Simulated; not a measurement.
## Nudged elastic band run: H6S2Si2

Input:

```yaml
crystal:
  periodic: [false, false, false]
  atoms:
    - { symbol: Si, position_ang: [-1.138643, 1.703538, 0.257409] }
    - { symbol: S, position_ang: [1.003825, 1.35751, 0.366987] }
    - { symbol: S, position_ang: [0.900801, -0.520424, 1.387801] }
    - { symbol: Si, position_ang: [1.020287, -1.775017, -0.382421] }
    - { symbol: H, position_ang: [-1.742179, 1.769693, 1.630326] }
    - { symbol: H, position_ang: [-1.804916, 0.61965, -0.541823] }
    - { symbol: H, position_ang: [-1.282006, 3.02973, -0.440168] }
    - { symbol: H, position_ang: [-0.138376, -1.49803, -1.297846] }
    - { symbol: H, position_ang: [0.951725, -3.186651, 0.135786] }
    - { symbol: H, position_ang: [2.312482, -1.551099, -1.113152] }
basis:
  gaussian: { orbitals: def2-SVP }
hamiltonian:
  xc: pbe
  dispersion: d4
neb:
  order_check: false
  images: 5
  f_tol: 0.05
  max_iterations: 60
  final_atoms:
    - { symbol: Si, position_ang: [-1.67400744, 1.62497679, 0.06225468] }
    - { symbol: S, position_ang: [0.33283751, 1.6662689, 0.90382966] }
    - { symbol: S, position_ang: [1.89767784, -0.18177644, 1.14188441] }
    - { symbol: Si, position_ang: [0.84723473, -1.47076816, -0.20393528] }
    - { symbol: H, position_ang: [-2.41709142, 0.7935329, 1.08475851] }
    - { symbol: H, position_ang: [-1.62350287, 0.7963858, -1.20800906] }
    - { symbol: H, position_ang: [0.93883209, 2.12547329, -0.22734579] }
    - { symbol: H, position_ang: [-0.63271529, -1.4642058, 0.09889494] }
    - { symbol: H, position_ang: [1.39740255, -2.8553806, 0.00349516] }
    - { symbol: H, position_ang: [1.0163323, -1.08560667, -1.65292823] }
  initial_path:
    images:
      - { positions_ang: [[-1.138643, 1.703538, 0.257409], [1.003825, 1.35751, 0.366987], [0.900801, -0.520424, 1.387801], [1.020287, -1.775017, -0.382421], [-1.742179, 1.769693, 1.630326], [-1.804916, 0.61965, -0.541823], [-1.282006, 3.02973, -0.440168], [-0.138376, -1.49803, -1.297846], [0.951725, -3.186651, 0.135786], [2.312482, -1.551099, -1.113152]] }
      - { positions_ang: [[-1.21620935, 1.67132088, 0.25674238], [0.90906828, 1.3942464, 0.34942447], [0.89783168, -0.45840942, 1.35131833], [1.02930959, -1.74027404, -0.38621952], [-1.81769991, 1.74324769, 1.62262437], [-1.86556393, 0.57678572, -0.52041343], [-0.93256523, 2.9052951, -0.40825419], [-0.17204606, -1.50352959, -1.25913141], [0.99174076, -3.14459114, 0.14537171], [2.25913416, -1.4951916, -1.1485637]] }
      - { positions_ang: [[-1.2937757, 1.63910376, 0.25607577], [0.81431157, 1.43098279, 0.33186193], [0.89486236, -0.39639485, 1.31483566], [1.03833218, -1.70553109, -0.39001803], [-1.89322082, 1.71680238, 1.61492274], [-1.92621185, 0.53392144, -0.49900387], [-0.58312447, 2.78086021, -0.37634039], [-0.20571611, -1.50902919, -1.22041683], [1.03175653, -3.10253127, 0.15495742], [2.20578633, -1.43928419, -1.1839754]] }
      - { positions_ang: [[-1.37134205, 1.60688664, 0.25540915], [0.71955485, 1.46771919, 0.3142994], [0.89189304, -0.33438027, 1.27835299], [1.04735477, -1.67078813, -0.39381655], [-1.96874174, 1.69035707, 1.60722111], [-1.98685978, 0.49105717, -0.4775943], [-0.2336837, 2.65642531, -0.34442658], [-0.23938617, -1.51452878, -1.18170224], [1.07177229, -3.06047141, 0.16454313], [2.15243849, -1.38337679, -1.2193871]] }
      - { positions_ang: [[-1.47223052, 1.61291669, 0.19102433], [0.59064907, 1.53390243, 0.51080948], [1.22715464, -0.28351233, 1.23286346], [0.98064809, -1.60411481, -0.33052279], [-2.11819163, 1.39141568, 1.43306691], [-1.86574081, 0.59283338, -0.72106589], [0.1571549, 2.47944131, -0.30539965], [-0.37049587, -1.49775445, -0.75483652], [1.18031571, -2.99210781, 0.11086048], [1.77373643, -1.28412009, -1.36390081]] }
      - { positions_ang: [[-1.57311898, 1.61894674, 0.12663951], [0.46174329, 1.60008566, 0.70731957], [1.56241624, -0.23264438, 1.18737394], [0.91394141, -1.53744148, -0.26722904], [-2.26764152, 1.09247429, 1.25891271], [-1.74462184, 0.69460959, -0.96453747], [0.54799349, 2.3024573, -0.26637272], [-0.50160558, -1.48098013, -0.32797079], [1.28885913, -2.92374421, 0.05717782], [1.39503436, -1.18486338, -1.50841452]] }
      - { positions_ang: [[-1.67400744, 1.62497679, 0.06225468], [0.33283751, 1.6662689, 0.90382966], [1.89767784, -0.18177644, 1.14188441], [0.84723473, -1.47076816, -0.20393528], [-2.41709142, 0.7935329, 1.08475851], [-1.62350287, 0.7963858, -1.20800906], [0.93883209, 2.12547329, -0.22734579], [-0.63271529, -1.4642058, 0.09889494], [1.39740255, -2.8553806, 0.00349516], [1.0163323, -1.08560667, -1.65292823]] }
```

Run as:

```bash
$ dft run input.yaml --threads 2 --pin off --max-ram 3072MiB --backend cpu --events-out ev --progress --plain --runs-dir out
```

Output, in part (warnings, iteration lines):

```
NEB end point (image 0): max|allowed force component| = 1.480e-2 eV/Å (the criterion of neb.relax_end_points is 1.000e-2)
NEB end point (image 6): max|allowed force component| = 1.118e-2 eV/Å (the criterion of neb.relax_end_points is 1.000e-2)
NEB iter   1: max|band force component| = 5.777e0 eV/Å  barrier→ = 3.8951 eV  barrier← = 2.2790 eV  Δτ_max = 0.1959 Å  (190 SCF iters)
NEB iter   2: max|band force component| = 1.987e0 eV/Å  barrier→ = 2.6419 eV  barrier← = 1.0257 eV  Δτ_max = 0.1981 Å  (162 SCF iters)
NEB iter   3: max|band force component| = 1.723e0 eV/Å  barrier→ = 2.2792 eV  barrier← = 0.6630 eV  Δτ_max = 0.1937 Å  (146 SCF iters)
NEB iter   4: max|band force component| = 1.209e0 eV/Å  barrier→ = 2.1822 eV  barrier← = 0.5661 eV  Δτ_max = 0.1853 Å  (146 SCF iters)
NEB iter   5: max|band force component| = 7.356e-1 eV/Å  barrier→ = 2.1424 eV  barrier← = 0.5263 eV  Δτ_max = 0.1953 Å  (146 SCF iters)
NEB iter   6: max|band force component| = 5.219e-1 eV/Å  barrier→ = 2.0934 eV  barrier← = 0.4772 eV  Δτ_max = 0.2000 Å  (142 SCF iters)
NEB iter   7: max|band force component| = 4.469e-1 eV/Å  barrier→ = 2.0047 eV  barrier← = 0.3886 eV  CI = image 4  Δτ_max = 0.1992 Å  (149 SCF iters)
NEB iter   8: max|band force component| = 3.944e-1 eV/Å  barrier→ = 2.1210 eV  barrier← = 0.5049 eV  CI = image 4  Δτ_max = 0.1909 Å  (149 SCF iters)
NEB iter   9: max|band force component| = 4.777e-1 eV/Å  barrier→ = 2.1434 eV  barrier← = 0.5273 eV  CI = image 4  Δτ_max = 0.0974 Å  (149 SCF iters)
NEB iter  10: max|band force component| = 1.384e-1 eV/Å  barrier→ = 2.1536 eV  barrier← = 0.5374 eV  CI = image 4  Δτ_max = 0.0446 Å  (145 SCF iters)
NEB iter  11: max|band force component| = 4.878e-2 eV/Å  barrier→ = 2.1488 eV  barrier← = 0.5326 eV  CI = image 4  Δτ_max = 0.1000 Å  (146 SCF iters)
NEB iter  12: max|band force component| = 2.383e-1 eV/Å  barrier→ = 2.1435 eV  barrier← = 0.5274 eV  CI = image 4  Δτ_max = 0.0501 Å  (30 SCF iters)
NEB iter  13: max|band force component| = 2.270e-1 eV/Å  barrier→ = 2.1396 eV  barrier← = 0.5235 eV  CI = image 4  Δτ_max = 0.1003 Å  (144 SCF iters)
NEB iter  14: max|band force component| = 1.895e-1 eV/Å  barrier→ = 2.1332 eV  barrier← = 0.5171 eV  CI = image 4  Δτ_max = 0.1839 Å  (147 SCF iters)
NEB iter  15: max|band force component| = 9.126e-2 eV/Å  barrier→ = 2.1230 eV  barrier← = 0.5068 eV  CI = image 4  Δτ_max = 0.1944 Å  (143 SCF iters)
NEB iter  16: max|band force component| = 2.640e-1 eV/Å  barrier→ = 2.1097 eV  barrier← = 0.4935 eV  CI = image 4  Δτ_max = 0.0988 Å  (142 SCF iters)
NEB iter  17: max|band force component| = 1.797e-1 eV/Å  barrier→ = 2.0958 eV  barrier← = 0.4797 eV  CI = image 4  Δτ_max = 0.0975 Å  (144 SCF iters)
NEB iter  18: max|band force component| = 2.872e-1 eV/Å  barrier→ = 2.0739 eV  barrier← = 0.4577 eV  CI = image 4  Δτ_max = 0.0980 Å  (143 SCF iters)
NEB iter  19: max|band force component| = 4.695e-1 eV/Å  barrier→ = 2.0332 eV  barrier← = 0.4170 eV  CI = image 4  Δτ_max = 0.0981 Å  (142 SCF iters)
NEB iter  20: max|band force component| = 7.684e-1 eV/Å  barrier→ = 1.9561 eV  barrier← = 0.3399 eV  CI = image 4  Δτ_max = 0.0964 Å  (145 SCF iters)
NEB iter  21: max|band force component| = 1.035e0 eV/Å  barrier→ = 1.8060 eV  barrier← = 0.1899 eV  CI = image 4  Δτ_max = 0.0975 Å  (144 SCF iters)
NEB iter  22: max|band force component| = 9.207e-1 eV/Å  barrier→ = 1.7966 eV  barrier← = 0.1804 eV  CI = image 4  Δτ_max = 0.1935 Å  (145 SCF iters)
NEB iter  23: max|band force component| = 8.385e-1 eV/Å  barrier→ = 1.7364 eV  barrier← = 0.1202 eV  CI = image 4  Δτ_max = 0.1953 Å  (146 SCF iters)
NEB iter  24: max|band force component| = 8.320e-1 eV/Å  barrier→ = 1.6622 eV  barrier← = 0.0461 eV  CI = image 4  Δτ_max = 0.1906 Å  (146 SCF iters)
NEB iter  25: max|band force component| = 1.119e0 eV/Å  barrier→ = 1.6229 eV  barrier← = 0.0068 eV  CI = image 5  Δτ_max = 0.1958 Å  (147 SCF iters)
NEB iter  26: max|band force component| = 1.211e0 eV/Å  barrier→ = 1.7125 eV  barrier← = 0.0964 eV  CI = image 3  Δτ_max = 0.1003 Å  (151 SCF iters)
NEB iter  27: max|band force component| = 8.324e-1 eV/Å  barrier→ = 1.7390 eV  barrier← = 0.1229 eV  CI = image 3  Δτ_max = 0.1002 Å  (147 SCF iters)
NEB iter  28: max|band force component| = 7.116e-1 eV/Å  barrier→ = 1.6809 eV  barrier← = 0.0647 eV  CI = image 3  Δτ_max = 0.1000 Å  (145 SCF iters)
NEB iter  29: max|band force component| = 6.512e-1 eV/Å  barrier→ = 1.6269 eV  barrier← = 0.0107 eV  CI = image 5  Δτ_max = 0.1946 Å  (145 SCF iters)
NEB iter  30: max|band force component| = 1.409e0 eV/Å  barrier→ = 1.6260 eV  barrier← = 0.0098 eV  CI = image 5  Δτ_max = 0.1013 Å  (149 SCF iters)
NEB iter  31: max|band force component| = 1.688e0 eV/Å  barrier→ = 1.6267 eV  barrier← = 0.0105 eV  CI = image 5  Δτ_max = 0.0995 Å  (147 SCF iters)
NEB iter  32: max|band force component| = 1.771e0 eV/Å  barrier→ = 1.6272 eV  barrier← = 0.0110 eV  CI = image 5  Δτ_max = 0.1979 Å  (143 SCF iters)
NEB iter  33: max|band force component| = 1.378e0 eV/Å  barrier→ = 1.6277 eV  barrier← = 0.0116 eV  CI = image 5  Δτ_max = 0.2000 Å  (147 SCF iters)
NEB iter  34: max|band force component| = 4.048e-1 eV/Å  barrier→ = 1.6282 eV  barrier← = 0.0120 eV  CI = image 5  Δτ_max = 0.1994 Å  (143 SCF iters)
NEB iter  35: max|band force component| = 1.086e-1 eV/Å  barrier→ = 1.6289 eV  barrier← = 0.0127 eV  CI = image 5  Δτ_max = 0.1997 Å  (145 SCF iters)
NEB iter  36: max|band force component| = 3.066e-1 eV/Å  barrier→ = 1.6295 eV  barrier← = 0.0134 eV  CI = image 5  Δτ_max = 0.1002 Å  (143 SCF iters)
NEB iter  37: max|band force component| = 3.503e-1 eV/Å  barrier→ = 1.6304 eV  barrier← = 0.0143 eV  CI = image 5  Δτ_max = 0.0501 Å  (143 SCF iters)
NEB iter  38: max|band force component| = 3.976e-1 eV/Å  barrier→ = 1.6316 eV  barrier← = 0.0155 eV  CI = image 5  Δτ_max = 0.0501 Å  (145 SCF iters)
NEB iter  39: max|band force component| = 3.298e-1 eV/Å  barrier→ = 1.6332 eV  barrier← = 0.0171 eV  CI = image 5  Δτ_max = 0.0501 Å  (146 SCF iters)
NEB iter  40: max|band force component| = 1.710e-1 eV/Å  barrier→ = 1.6344 eV  barrier← = 0.0183 eV  CI = image 5  Δτ_max = 0.1003 Å  (139 SCF iters)
NEB iter  41: max|band force component| = 1.221e-1 eV/Å  barrier→ = 1.6357 eV  barrier← = 0.0195 eV  CI = image 5  Δτ_max = 0.1006 Å  (139 SCF iters)
NEB iter  42: max|band force component| = 1.920e-1 eV/Å  barrier→ = 1.6371 eV  barrier← = 0.0209 eV  CI = image 5  Δτ_max = 0.0506 Å  (145 SCF iters)
NEB iter  43: max|band force component| = 1.805e-1 eV/Å  barrier→ = 1.6387 eV  barrier← = 0.0225 eV  CI = image 5  Δτ_max = 0.0502 Å  (139 SCF iters)
NEB iter  44: max|band force component| = 1.294e-1 eV/Å  barrier→ = 1.6393 eV  barrier← = 0.0232 eV  CI = image 5  Δτ_max = 0.0500 Å  (143 SCF iters)
NEB iter  45: max|band force component| = 8.671e-2 eV/Å  barrier→ = 1.6402 eV  barrier← = 0.0240 eV  CI = image 5  Δτ_max = 0.0467 Å  (138 SCF iters)
NEB iter  46: max|band force component| = 1.096e-1 eV/Å  barrier→ = 1.6416 eV  barrier← = 0.0254 eV  CI = image 5  Δτ_max = 0.1011 Å  (146 SCF iters)
NEB iter  47: max|band force component| = 7.480e-2 eV/Å  barrier→ = 1.6432 eV  barrier← = 0.0271 eV  CI = image 5  Δτ_max = 0.1013 Å  (144 SCF iters)
NEB iter  48: max|band force component| = 8.527e-2 eV/Å  barrier→ = 1.6433 eV  barrier← = 0.0272 eV  CI = image 5  Δτ_max = 0.0502 Å  (143 SCF iters)
NEB iter  49: max|band force component| = 5.072e-2 eV/Å  barrier→ = 1.6444 eV  barrier← = 0.0282 eV  CI = image 5  Δτ_max = 0.0500 Å  (137 SCF iters)
NEB iter  50: max|band force component| = 9.978e-2 eV/Å  barrier→ = 1.6453 eV  barrier← = 0.0291 eV  CI = image 5  Δτ_max = 0.0501 Å  (139 SCF iters)
NEB iter  51: max|band force component| = 1.224e-1 eV/Å  barrier→ = 1.6464 eV  barrier← = 0.0303 eV  CI = image 5  Δτ_max = 0.1007 Å  (146 SCF iters)
NEB iter  52: max|band force component| = 1.199e-1 eV/Å  barrier→ = 1.6477 eV  barrier← = 0.0316 eV  CI = image 5  Δτ_max = 0.1010 Å  (144 SCF iters)
NEB iter  53: max|band force component| = 1.407e-1 eV/Å  barrier→ = 1.6485 eV  barrier← = 0.0323 eV  CI = image 5  Δτ_max = 0.0502 Å  (142 SCF iters)
NEB iter  54: max|band force component| = 1.765e-1 eV/Å  barrier→ = 1.6493 eV  barrier← = 0.0331 eV  CI = image 5  Δτ_max = 0.0250 Å  (142 SCF iters)
NEB iter  55: max|band force component| = 1.865e-1 eV/Å  barrier→ = 1.6497 eV  barrier← = 0.0335 eV  CI = image 5  Δτ_max = 0.0125 Å  (138 SCF iters)
NEB iter  56: max|band force component| = 1.215e-1 eV/Å  barrier→ = 1.6499 eV  barrier← = 0.0338 eV  CI = image 5  Δτ_max = 0.0125 Å  (135 SCF iters)
NEB iter  57: max|band force component| = 6.065e-2 eV/Å  barrier→ = 1.6502 eV  barrier← = 0.0340 eV  CI = image 5  Δτ_max = 0.0250 Å  (132 SCF iters)
NEB iter  58: max|band force component| = 5.746e-2 eV/Å  barrier→ = 1.6509 eV  barrier← = 0.0348 eV  CI = image 5  Δτ_max = 0.0501 Å  (139 SCF iters)
NEB iter  59: max|band force component| = 6.033e-2 eV/Å  barrier→ = 1.6523 eV  barrier← = 0.0362 eV  CI = image 5  Δτ_max = 0.0251 Å  (129 SCF iters)
NEB iter  60: max|band force component| = 5.360e-2 eV/Å  barrier→ = 1.6534 eV  barrier← = 0.0372 eV  CI = image 5  Δτ_max = 0.0251 Å  (140 SCF iters)
Error: NEB band did not converge after 60 iterations: max|band force component| = 5.36e-2 eV/Å (threshold 5.0e-2), which iteration 11 met ahead of a move of the climbing image (`neb.f_tol`); raise `neb.max_iterations` in a new run, which can start from the last band evaluated (`neb.initial_path`, …
```

The run ended unconverged. The band force fell under the threshold earlier too, but the program's further tests of the path sent the band on. The band didn't meet its force threshold, so its energies are provisional: the largest band force was still 0.05 eV/Å, and over the last iterations the top stayed at 1.65 eV. Neighbouring images lie up to 3.4 Å apart, so the band is torn or far too coarse. The orbitals stay closed-shell, which can raise the energy where a bond breaks towards radicals; this wasn't checked here.

Final band (atoms are numbered from 1 in the order of the input):

```csv
image,path coordinate (Å),energy (kcal/mol),Si1–H7 (Å),S2–H7 (Å)
0,0.00,0.0,1.51,2.94
1,2.00,2.9,1.50,2.96
2,3.99,15.0,1.51,2.47
3,5.99,14.4,2.58,1.36
4,7.98,13.0,2.61,1.38
5,9.98,38.1,2.67,1.36
6,13.41,37.3,2.68,1.36
```

Run time: 4.5 min on 2 threads of Intel(R) Xeon(R) 6975P-C (Granite Rapids), with other jobs on the host, peak memory 0.17 GiB.
